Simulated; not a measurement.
The geometry has D11h symmetry (within 0.05 Å) and had no frequency check at the DFT level, so a distortion to lower symmetry isn't ruled out.

Species: cyclo[22]carbon `c1c#cc#cc#cc#cc#cc#cc#cc#cc#cc#cc#1` (charge 0, multiplicity 1), formula C$_{22}$.

How many basis functions does frozen-core CCSD(T)/def2-SVP // CAM-B3LYP-D3(BJ)/def2-SVP use, how many core orbitals are frozen, and how many electrons are correlated?

308 basis functions and 22 frozen orbitals, which leaves 88 correlated electrons. Core time is of the order of hours.
